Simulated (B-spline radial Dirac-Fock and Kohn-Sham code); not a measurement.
## Magnetic form factor of the 5d shell of Md³¹⁺

System: mendelevium as Md³¹⁺ in the configuration 1s2 2s2 2p6 3s2 3p6 3d10 4s2 4p6 4d10 4f14 5s2 5p6 5d2.

Method: Dirac-Fock orbitals of the configuration average with a finite nucleus. Computed with a radial finite-basis atomic code. ⟨j_K⟩ is the integral of the 5d radial density with the spherical Bessel function j_K(4πsr), s = sin θ/λ.

```tsv
s (Å⁻¹)	⟨j0⟩	⟨j2⟩	⟨j4⟩
0	1.0000	0.0000	0.0000
0.05	0.9918	0.0033	0.0000
0.06	0.9883	0.0047	0.0000
0.08	0.9792	0.0083	0.0000
0.1	0.9676	0.0129	0.0001
0.13	0.9458	0.0215	0.0002
0.16	0.9189	0.0320	0.0004
0.21	0.8637	0.0531	0.0010
0.26	0.7976	0.0777	0.0023
0.33	0.6914	0.1156	0.0057
0.42	0.5422	0.1640	0.0134
0.52	0.3775	0.2090	0.0273
0.66	0.1807	0.2425	0.0551
0.83	0.0285	0.2291	0.0941
1.05	-0.0300	0.1502	0.1306
1.33	0.0120	0.0411	0.1266
```

Radial moments of the shell: ⟨r²⟩ = 0.4450, ⟨r⁴⟩ = 0.2738, ⟨r⁶⟩ = 0.2127 in powers of bohr.
